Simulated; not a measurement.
Born–Oppenheimer molecular dynamics of CH₉OPSi₂ (14 atoms, charge 0, multiplicity 1). It goes on from the last frame of an earlier run, with new velocities.

All numbers below come from RKS PBE-D4/STO-3G.

```yaml
ensemble: NVE (velocity Verlet)
time_step: 0.5 fs
steps_asked: 103
starting_velocities_drawn_for: 300 K
seed: 309934
```

Frames 0.5 fs apart, positions in Å.

Velocities at 30 fs (Å/ps):

```
C 3.20 -1.75 1.23
Si -3.16 -3.74 1.01
P 0.00 2.40 -0.91
Si 3.64 1.10 -1.32
O 0.28 2.97 4.23
H -4.07 23.03 16.77
H 6.75 -9.75 11.14
H -9.24 -35.15 -15.71
H -21.04 -17.37 -35.99
H -24.43 -26.12 6.02
H -2.99 15.48 -8.33
H 12.84 4.78 -14.39
H -6.62 17.85 -4.89
H -7.14 0.65 0.23
```

```xyz
14
Properties=species:S:1:pos:R:3 time_fs=30 energy_less_start_eV=-0.011 T=307
C -1.687 0.853 -0.278
Si -0.366 -0.438 -0.387
P -0.401 -1.791 1.408
Si 1.651 0.644 -0.479
O 2.072 1.770 0.795
H -2.700 0.458 -0.442
H -1.677 1.355 0.728
H -1.432 1.587 -1.057
H -0.507 -1.091 -1.693
H 0.260 -2.943 0.830
H -1.617 -2.409 0.881
H 2.743 -0.306 -0.655
H 1.635 1.463 -1.655
H 2.285 1.111 1.577
14
Properties=species:S:1:pos:R:3 time_fs=30.5 energy_less_start_eV=0.014 T=291
C -1.685 0.852 -0.277
Si -0.368 -0.440 -0.387
P -0.401 -1.790 1.407
Si 1.653 0.645 -0.479
O 2.072 1.772 0.798
H -2.702 0.470 -0.433
H -1.674 1.350 0.732
H -1.438 1.570 -1.065
H -0.518 -1.100 -1.711
H 0.248 -2.955 0.833
H -1.618 -2.401 0.878
H 2.750 -0.304 -0.662
H 1.631 1.472 -1.658
H 2.281 1.112 1.577
14
Properties=species:S:1:pos:R:3 time_fs=31 energy_less_start_eV=0.046 T=270
C -1.684 0.851 -0.276
Si -0.369 -0.442 -0.386
P -0.401 -1.789 1.407
Si 1.655 0.645 -0.480
O 2.072 1.773 0.800
H -2.704 0.481 -0.425
H -1.671 1.344 0.735
H -1.444 1.554 -1.073
H -0.528 -1.109 -1.727
H 0.237 -2.965 0.836
H -1.618 -2.391 0.877
H 2.756 -0.302 -0.669
H 1.628 1.483 -1.662
H 2.277 1.113 1.576
14
Properties=species:S:1:pos:R:3 time_fs=31.5 energy_less_start_eV=0.080 T=248
C -1.682 0.850 -0.275
Si -0.371 -0.444 -0.386
P -0.402 -1.788 1.406
Si 1.657 0.646 -0.481
O 2.072 1.774 0.802
H -2.707 0.492 -0.418
H -1.667 1.339 0.735
H -1.450 1.540 -1.081
H -0.539 -1.117 -1.741
H 0.226 -2.972 0.839
H -1.618 -2.380 0.878
H 2.763 -0.301 -0.676
H 1.625 1.493 -1.666
H 2.273 1.115 1.576
14
Properties=species:S:1:pos:R:3 time_fs=32 energy_less_start_eV=0.113 T=227
C -1.681 0.850 -0.273
Si -0.372 -0.446 -0.386
P -0.402 -1.787 1.405
Si 1.658 0.646 -0.481
O 2.072 1.776 0.804
H -2.711 0.502 -0.411
H -1.663 1.334 0.733
H -1.457 1.528 -1.089
H -0.549 -1.125 -1.753
H 0.216 -2.977 0.843
H -1.617 -2.368 0.880
H 2.769 -0.300 -0.683
H 1.622 1.504 -1.671
H 2.270 1.117 1.576
14
Properties=species:S:1:pos:R:3 time_fs=32.5 energy_less_start_eV=0.141 T=210
C -1.680 0.849 -0.272
Si -0.373 -0.448 -0.385
P -0.402 -1.786 1.405
Si 1.660 0.647 -0.482
O 2.072 1.777 0.806
H -2.715 0.512 -0.404
H -1.659 1.329 0.729
H -1.465 1.519 -1.098
H -0.559 -1.131 -1.761
H 0.207 -2.980 0.846
H -1.615 -2.354 0.884
H 2.775 -0.299 -0.690
H 1.619 1.514 -1.675
H 2.266 1.118 1.577
14
Properties=species:S:1:pos:R:3 time_fs=33 energy_less_start_eV=0.162 T=196
C -1.679 0.848 -0.270
Si -0.374 -0.451 -0.385
P -0.403 -1.786 1.404
Si 1.662 0.648 -0.483
O 2.072 1.778 0.808
H -2.719 0.520 -0.398
H -1.654 1.326 0.724
H -1.472 1.512 -1.107
H -0.569 -1.136 -1.765
H 0.199 -2.980 0.850
H -1.615 -2.340 0.890
H 2.780 -0.297 -0.697
H 1.617 1.524 -1.678
H 2.262 1.120 1.578
14
Properties=species:S:1:pos:R:3 time_fs=33.5 energy_less_start_eV=0.175 T=188
C -1.678 0.848 -0.268
Si -0.374 -0.453 -0.385
P -0.403 -1.785 1.403
Si 1.664 0.648 -0.483
O 2.072 1.779 0.810
H -2.724 0.527 -0.392
H -1.649 1.324 0.718
H -1.480 1.508 -1.116
H -0.578 -1.140 -1.766
H 0.191 -2.978 0.853
H -1.614 -2.326 0.898
H 2.785 -0.296 -0.703
H 1.614 1.534 -1.680
H 2.259 1.121 1.580
14
Properties=species:S:1:pos:R:3 time_fs=34 energy_less_start_eV=0.179 T=185
C -1.677 0.847 -0.266
Si -0.375 -0.456 -0.386
P -0.404 -1.785 1.402
Si 1.665 0.649 -0.484
O 2.072 1.780 0.811
H -2.728 0.534 -0.386
H -1.643 1.323 0.712
H -1.487 1.506 -1.124
H -0.586 -1.142 -1.762
H 0.184 -2.974 0.856
H -1.615 -2.311 0.907
H 2.789 -0.294 -0.709
H 1.612 1.542 -1.681
H 2.255 1.122 1.583
14
Properties=species:S:1:pos:R:3 time_fs=34.5 energy_less_start_eV=0.173 T=189
C -1.676 0.846 -0.264
Si -0.375 -0.459 -0.386
P -0.404 -1.784 1.401
Si 1.667 0.650 -0.485
O 2.072 1.781 0.813
H -2.732 0.538 -0.380
H -1.637 1.325 0.707
H -1.495 1.505 -1.132
H -0.594 -1.143 -1.755
H 0.178 -2.969 0.859
H -1.617 -2.296 0.916
H 2.792 -0.292 -0.715
H 1.610 1.549 -1.681
H 2.252 1.123 1.587
14
Properties=species:S:1:pos:R:3 time_fs=35 energy_less_start_eV=0.157 T=199
C -1.676 0.845 -0.262
Si -0.376 -0.461 -0.386
P -0.405 -1.784 1.400
Si 1.669 0.651 -0.486
O 2.072 1.782 0.815
H -2.736 0.542 -0.374
H -1.630 1.329 0.702
H -1.502 1.506 -1.138
H -0.601 -1.143 -1.744
H 0.174 -2.963 0.861
H -1.622 -2.282 0.927
H 2.795 -0.289 -0.720
H 1.609 1.555 -1.679
H 2.249 1.124 1.591
14
Properties=species:S:1:pos:R:3 time_fs=35.5 energy_less_start_eV=0.131 T=216
C -1.676 0.845 -0.261
Si -0.376 -0.464 -0.387
P -0.406 -1.784 1.399
Si 1.671 0.652 -0.487
O 2.072 1.783 0.816
H -2.739 0.544 -0.368
H -1.622 1.336 0.698
H -1.510 1.509 -1.142
H -0.608 -1.141 -1.730
H 0.171 -2.956 0.862
H -1.628 -2.268 0.939
H 2.796 -0.286 -0.725
H 1.607 1.560 -1.675
H 2.246 1.124 1.597
```

Of the whole run (52 fs, mean temperature of the second half 260 K): The conserved energy stayed within 0.065 meV per atom of its start (net change -0.024 meV per atom), so the integration is sound. A run of 0.051 ps of so small a system gives no equilibrium averages. Limits of this set-up: minimal basis.

The run took 9.5 min on 1 thread of Intel(R) Xeon(R) Platinum 8259CL CPU @ 2.50GHz (Skylake/Cascade Lake), on a shared host, peak memory 0.12 GiB.
